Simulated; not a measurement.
## Molecular dynamics of AlClFO

Input file:

```yaml
crystal:
  periodic: [false, false, false]
  atoms:
    - { symbol: O, position_ang: [1.004172, 0.604939, 1.313631] }
    - { symbol: Al, position_ang: [0.079318, -0.09927, 0.03143] }
    - { symbol: F, position_ang: [0.256096, -1.665767, -0.368553] }
    - { symbol: Cl, position_ang: [-1.283986, 1.099797, -0.996808] }
magnetization:
  spin_polarized: true
  initial_magnetization: 1
basis:
  gaussian: { orbitals: STO-3G }
hamiltonian:
  xc: b3lyp
md:
  timestep: 1.0
  n_steps: 320
  ensemble: nve
  temperature: 400.0
  initial_velocities: maxwell_boltzmann
  seed: 586836
```

Launched with:

```bash
$ dft run input.yaml --threads 1 --pin off --max-ram 2048MiB --backend cpu --events-out ev --progress --plain --runs-dir out
```

It starts from a relaxed structure.

Output, in part (step lines, the closing report, with atoms numbered from 0):

```
md step     0: t =     0.00 fs  T =   400.0 K  F+E_penalty+E_count = -23601.60438385 eV  E_kin = 0.103408 eV  conserved = -23601.50097585 eV  (65 SCF iters)
md step     1: t =     1.00 fs  T =   396.0 K  F+E_penalty+E_count = -23601.60335185 eV  E_kin = 0.102378 eV  conserved = -23601.50097339 eV  (47 SCF iters)
md step     2: t =     2.00 fs  T =   383.7 K  F+E_penalty+E_count = -23601.60014465 eV  E_kin = 0.099191 eV  conserved = -23601.50095339 eV  (49 SCF iters)
md step     3: t =     3.00 fs  T =   364.3 K  F+E_penalty+E_count = -23601.59510092 eV  E_kin = 0.094183 eV  conserved = -23601.50091788 eV  (50 SCF iters)
md step     4: t =     4.00 fs  T =   340.1 K  F+E_penalty+E_count = -23601.58880168 eV  E_kin = 0.087930 eV  conserved = -23601.50087118 eV  (29 SCF iters)
md step     5: t =     5.00 fs  T =   314.0 K  F+E_penalty+E_count = -23601.58200076 eV  E_kin = 0.081181 eV  conserved = -23601.50082020 eV  (30 SCF iters)
md step     6: t =     6.00 fs  T =   289.1 K  F+E_penalty+E_count = -23601.57551980 eV  E_kin = 0.074748 eV  conserved = -23601.50077204 eV  (29 SCF iters)
md step     7: t =     7.00 fs  T =   268.4 K  F+E_penalty+E_count = -23601.57012747 eV  E_kin = 0.069393 eV  conserved = -23601.50073465 eV  (29 SCF iters)
[... lines left out ...]
md step   317: t =   317.00 fs  T =   279.6 K  F+E_penalty+E_count = -23601.57301294 eV  E_kin = 0.072272 eV  conserved = -23601.50074098 eV  (30 SCF iters)
md step   318: t =   318.00 fs  T =   273.9 K  F+E_penalty+E_count = -23601.57153770 eV  E_kin = 0.070819 eV  conserved = -23601.50071849 eV  (32 SCF iters)
md step   319: t =   319.00 fs  T =   275.6 K  F+E_penalty+E_count = -23601.57196855 eV  E_kin = 0.071250 eV  conserved = -23601.50071824 eV  (32 SCF iters)
md step   320: t =   320.00 fs  T =   284.6 K  F+E_penalty+E_count = -23601.57430961 eV  E_kin = 0.073569 eV  conserved = -23601.50074078 eV  (42 SCF iters)
Total energy: -23601.57443751 eV, -867.3418628567 hartree
Atom 0 at     1.001898     0.588022     1.335361 Å, force     0.000357     0.040830    -0.033492 eV/Å
Atom 1 at     0.096617    -0.093430     0.027084 Å, force    -0.335576     1.463110     0.301300 eV/Å
Atom 2 at     0.247154    -1.629301    -0.354580 Å, force     0.188629    -1.456827    -0.367279 eV/Å
Atom 3 at    -1.291334     1.083444    -1.010796 Å, force     0.146590    -0.047114     0.099471 eV/Å
Dipole moment:     0.332585    -0.317679     0.198023 e Å
```

The steps, from the saved trajectory:

```json
{"time (fs)": "0.0", "T (K)": "400", "potential energy less start (eV)": "0.000", "conserved less start (meV/atom)": "0.00"}
{"time (fs)": "10.0", "T (K)": "249", "potential energy less start (eV)": "0.039", "conserved less start (meV/atom)": "0.06"}
{"time (fs)": "20.0", "T (K)": "228", "potential energy less start (eV)": "0.045", "conserved less start (meV/atom)": "0.03"}
{"time (fs)": "30.0", "T (K)": "95", "potential energy less start (eV)": "0.079", "conserved less start (meV/atom)": "0.04"}
{"time (fs)": "40.0", "T (K)": "58", "potential energy less start (eV)": "0.089", "conserved less start (meV/atom)": "0.04"}
{"time (fs)": "50.0", "T (K)": "124", "potential energy less start (eV)": "0.072", "conserved less start (meV/atom)": "0.02"}
{"time (fs)": "60.0", "T (K)": "183", "potential energy less start (eV)": "0.056", "conserved less start (meV/atom)": "0.04"}
{"time (fs)": "70.0", "T (K)": "292", "potential energy less start (eV)": "0.028", "conserved less start (meV/atom)": "0.03"}
{"time (fs)": "80.0", "T (K)": "336", "potential energy less start (eV)": "0.017", "conserved less start (meV/atom)": "0.03"}
{"time (fs)": "90.0", "T (K)": "288", "potential energy less start (eV)": "0.029", "conserved less start (meV/atom)": "0.04"}
{"time (fs)": "100.0", "T (K)": "209", "potential energy less start (eV)": "0.050", "conserved less start (meV/atom)": "0.03"}
{"time (fs)": "110.0", "T (K)": "110", "potential energy less start (eV)": "0.075", "conserved less start (meV/atom)": "0.04"}
{"time (fs)": "120.0", "T (K)": "54", "potential energy less start (eV)": "0.090", "conserved less start (meV/atom)": "0.05"}
{"time (fs)": "130.0", "T (K)": "146", "potential energy less start (eV)": "0.066", "conserved less start (meV/atom)": "0.02"}
{"time (fs)": "140.0", "T (K)": "154", "potential energy less start (eV)": "0.064", "conserved less start (meV/atom)": "0.06"}
{"time (fs)": "150.0", "T (K)": "321", "potential energy less start (eV)": "0.020", "conserved less start (meV/atom)": "0.02"}
{"time (fs)": "160.0", "T (K)": "319", "potential energy less start (eV)": "0.021", "conserved less start (meV/atom)": "0.04"}
{"time (fs)": "170.0", "T (K)": "288", "potential energy less start (eV)": "0.029", "conserved less start (meV/atom)": "0.04"}
{"time (fs)": "180.0", "T (K)": "197", "potential energy less start (eV)": "0.053", "conserved less start (meV/atom)": "0.03"}
{"time (fs)": "190.0", "T (K)": "115", "potential energy less start (eV)": "0.074", "conserved less start (meV/atom)": "0.04"}
{"time (fs)": "200.0", "T (K)": "61", "potential energy less start (eV)": "0.088", "conserved less start (meV/atom)": "0.04"}
{"time (fs)": "210.0", "T (K)": "158", "potential energy less start (eV)": "0.063", "conserved less start (meV/atom)": "0.02"}
{"time (fs)": "220.0", "T (K)": "159", "potential energy less start (eV)": "0.063", "conserved less start (meV/atom)": "0.06"}
{"time (fs)": "230.0", "T (K)": "342", "potential energy less start (eV)": "0.015", "conserved less start (meV/atom)": "0.00"}
{"time (fs)": "240.0", "T (K)": "267", "potential energy less start (eV)": "0.035", "conserved less start (meV/atom)": "0.06"}
{"time (fs)": "250.0", "T (K)": "299", "potential energy less start (eV)": "0.026", "conserved less start (meV/atom)": "0.02"}
{"time (fs)": "260.0", "T (K)": "191", "potential energy less start (eV)": "0.054", "conserved less start (meV/atom)": "0.03"}
{"time (fs)": "270.0", "T (K)": "95", "potential energy less start (eV)": "0.079", "conserved less start (meV/atom)": "0.05"}
{"time (fs)": "280.0", "T (K)": "105", "potential energy less start (eV)": "0.076", "conserved less start (meV/atom)": "0.02"}
{"time (fs)": "290.0", "T (K)": "126", "potential energy less start (eV)": "0.071", "conserved less start (meV/atom)": "0.03"}
{"time (fs)": "300.0", "T (K)": "167", "potential energy less start (eV)": "0.060", "conserved less start (meV/atom)": "0.05"}
{"time (fs)": "310.0", "T (K)": "340", "potential energy less start (eV)": "0.016", "conserved less start (meV/atom)": "0.01"}
{"time (fs)": "320.0", "T (K)": "285", "potential energy less start (eV)": "0.030", "conserved less start (meV/atom)": "0.06"}
```

The run went to its last step. The conserved energy stayed within 0.069 meV per atom of its start (net change 0.059 meV per atom), so the integration is sound. The temperature averaged 0.50 of the 400 K drawn at the start: a run that starts near a minimum puts about half its kinetic energy into the potential. A run of 0.32 ps of so small a system gives no equilibrium averages. Limits of this set-up: minimal basis.

The same pairs are bonded in the first frame and the last. Pairs count as bonded within 1.25 times the sum of covalent radii (0.12 Å more for H–H).

Last frame:

```xyz
4
Properties=species:S:1:pos:R:3
O 1.002 0.588 1.335
Al 0.097 -0.093 0.027
F 0.247 -1.629 -0.355
Cl -1.291 1.083 -1.011
```

Run time: 6.1 min on 1 thread of Intel(R) Xeon(R) Platinum 8488C (Sapphire Rapids) (shared host), peak memory 0.13 GiB.
